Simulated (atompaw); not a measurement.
PBE PAW (atompaw) dataset for Be (Z = 4), scalar-relativistic all-electron reference.

Be, PAW, made with atompaw 4.2.0.5 (PBE, scalar-relativistic). Core [He], reference 2s2 2p0. Waves: 2s (bound): rc 1.60 bohr; 2s channel at -0.05 Ry: rc 1.60 bohr; 2p (bound, empty): rc 3.00 bohr; 2p channel at 0.25 Ry: rc 3.00 bohr. Local part: troulliermartins scheme with l = 2 at 0 Ry, radius 2.35 bohr. Core correction: smooth core density matched at 2.55 bohr. Augmentation charge: sinc compensation charge, radius 2.25 bohr; PAW radius 3.00 bohr; waves and projectors: custom polynom2 7 10 vanderbiltortho.

All-electron outer shells of the reference configuration (PBE, scalar-relativistic, ld1.x):

| shell | level (eV) | outermost node (bohr) | outermost maximum (bohr) |
| --- | --- | --- | --- |
| 1s | -106.21 | – | 0.27 |
| 2s | -5.61 | 0.59 | 2.04 |
| 2p | -2.02 | – | 2.28 |

Results:

* Cutoffs needed: 6 Ry and 15 Ry (the cutoffs (Ry, on a coarse ladder) from which the occupation-weighted sum of valence levels, in a spherical-Bessel basis at the reference potential, stays within 10 and 1 mRy of its value at 400 Ry)
* Ghost test: ghost state, extra bound levels that the all-electron valence spectrum of the same l lacks: s at -15.1 eV; a true bound ghost makes a file unfit for plane-wave use (spherical-Bessel basis up to 400 Ry, 20 bohr box)
* Lowest eigenvalue of the overlap operator: 0.68 (s channel)
* Overlap eigenvalues printed by atompaw (projector basis): 0.22, 0.246, 4.08e+03, 8.73e+04
* Share of each valence orbital outside the PAW sphere: 2s 30 %, 2p 47 %

Generation and tests took about 0.44 s on one core of a shared server CPU.
